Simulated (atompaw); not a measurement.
U: PAW (atompaw) pseudisation with PBEsol, scalar-relativistic reference atom.

atompaw 4.2.0.5 input, output lines left out:

```
U 92
GGA-PBESOL scalarrelativistic loggrid 2001 logderivrange -6 5 276
7 7 6 5 0 0
7 1 0
6 2 1
5 3 3
0 0 0
c
c
c
c
c
v
v
c
c
c
c
v
v
c
c
c
v
c
v
3
3.00 2.90 2.10 1.95
n
n
y
2.25
n
y
2.85
n
custom polynom2 7 10 vanderbiltortho sinc
bessel
2.70
2.40
2.40
3.00
3.00
3.00
1.25
1.25
```

(1) What does a ghost test show?

(2) Is the overlap operator S = 1 + Σ q|β⟩⟨β| positive definite (Bessel basis up to 400 Ry)?

Answers

(1) Ghost state, extra bound levels that the all-electron valence spectrum of the same l lacks: s at -36.5 eV (other channels not judged). A true bound ghost makes a file unfit for plane-wave use. The logarithmic derivative shows an extra or strongly shifted pseudo pole above the reference energy (p near 0.38 Ry).

(2) Yes: its lowest eigenvalue is 0.46 (p channel).

Timing: the atompaw run behind this took 13 s (wall time) on one thread (processor not recorded).
